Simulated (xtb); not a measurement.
Someone meant to run GFN2-xTB (xtb) on C4H7, charge +1, singlet, geometry from GFN2-xTB (a state made from the parent by changing its charge).

Here is a job for xtb.
```
$ xtb mol.xyz --gfn 2 --chrg 1 --uhf 0 --alpb ch2lc2 --json

# file mol.xyz
11

C     -0.35806310     1.28673292    -0.48156512
C      0.03663746     0.04105626    -0.01463764
C      1.40039509    -0.20939341     0.03557924
C     -0.95295165    -0.98253007     0.41091022
H     -1.40587553     1.55645384    -0.54321955
H      0.35990748     2.03330127    -0.79657886
H      1.78267455    -1.15788271     0.39497854
H      2.12981515     0.52745213    -0.27606699
H     -1.89859786    -0.53107179     0.69665079
H     -1.14874285    -1.66645226    -0.41638385
H     -0.57528782    -1.57699481     1.23889987
```

The log (banner, timings and long lists left out):

```
   ID    Z sym.   atoms
    1    6 C      1-4
    2    1 H      5-11

           -------------------------------------------------
          |                Calculation Setup                |
           -------------------------------------------------

########################################################################
[ERROR] Program stopped due to fatal error
-2- Could not setup defaults
-1- solv_model_loadInternalParam: solvent: 'ch2lc2' is not parametrized
########################################################################
```

Q: Find the mistake and give the fix.

A: The solvent name is misspelt. The program stops before any SCF cycle: `-1- solv_model_loadInternalParam: solvent: 'ch2lc2' is not parametrized`. Mend: a solvent from the ALPB list, or none as in the mended run.
```diff
-$ xtb mol.xyz --gfn 2 --chrg 1 --uhf 0 --alpb ch2lc2 --json
+$ xtb mol.xyz --gfn 2 --chrg 1 --uhf 0 --json
```
The mended run converges to -11.57739 Eh.
